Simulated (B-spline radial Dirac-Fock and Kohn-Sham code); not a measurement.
**Magnetic form factor of the 5d shell of Md²⁴⁺**

System: mendelevium as Md²⁴⁺ in the configuration 1s2 2s2 2p6 3s2 3p6 3d10 4s2 4p6 4d10 4f14 5s2 5p6 5d9.

The run's input, task.json:

```json
{"items": [{
  "Z": 101,
  "q": 24,
  "cfg": [[1, 0, 2], [2, 0, 2], [2, 1, 6], [3, 0, 2], [3, 1, 6], [3, 2, 10], [4, 0, 2], [4, 1, 6], [4, 2, 10], [4, 3, 14], [5, 0, 2], [5, 1, 6], [5, 2, 9]],
  "A": 258,
  "rrms": 5.8921,
  "do": ["scatter"],
  "s": [0.0, 0.09, 0.11, 0.14, 0.17, 0.21, 0.26, 0.32, 0.4, 0.49, 0.61, 0.75, 0.93, 1.15, 1.42, 1.76, 2.17, 2.69, 3.33, 4.11, 5.09, 6.29, 7.78],
  "pz": [0, 0.1, 0.14, 0.2, 0.28, 0.4, 0.56, 0.79, 1.1, 1.6, 2.2, 3.1, 4.4, 6.2, 8.8, 12.0, 17.0, 25.0, 35.0, 49.0, 69.0],
  "hv_scatter": [1000, 2000, 5000, 20000, 50000, 100000, 200000, 1000000]
}]}
```

Launch: `python xray_run.py task.json out`

Level of theory: Dirac-Fock orbitals of the configuration average with a finite nucleus; a radial finite-basis atomic code. ⟨j_K⟩ is the integral of the 5d radial density with the spherical Bessel function j_K(4πsr), s = sin θ/λ.

| s (Å⁻¹) | ⟨j0⟩ | ⟨j2⟩ | ⟨j4⟩ |
| --- | --- | --- | --- |
| 0 | 1.0000 | 0.0000 | 0.0000 |
| 0.09 | 0.9708 | 0.0116 | 0.0000 |
| 0.11 | 0.9566 | 0.0172 | 0.0001 |
| 0.14 | 0.9306 | 0.0274 | 0.0003 |
| 0.17 | 0.8990 | 0.0396 | 0.0006 |
| 0.21 | 0.8495 | 0.0585 | 0.0013 |
| 0.26 | 0.7773 | 0.0851 | 0.0029 |
| 0.32 | 0.6796 | 0.1195 | 0.0062 |
| 0.4 | 0.5399 | 0.1645 | 0.0137 |
| 0.49 | 0.3842 | 0.2070 | 0.0268 |
| 0.61 | 0.2034 | 0.2397 | 0.0512 |
| 0.75 | 0.0563 | 0.2368 | 0.0846 |
| 0.93 | -0.0263 | 0.1815 | 0.1208 |
| 1.15 | -0.0184 | 0.0871 | 0.1342 |
| 1.42 | 0.0334 | 0.0077 | 0.1028 |

Radial moments of the shell: ⟨r²⟩ = 0.4954, ⟨r⁴⟩ = 0.3440, ⟨r⁶⟩ = 0.3083 in powers of bohr.

Values without a named source are computed, but for edge energies of neutral atoms, which are taken from tables.
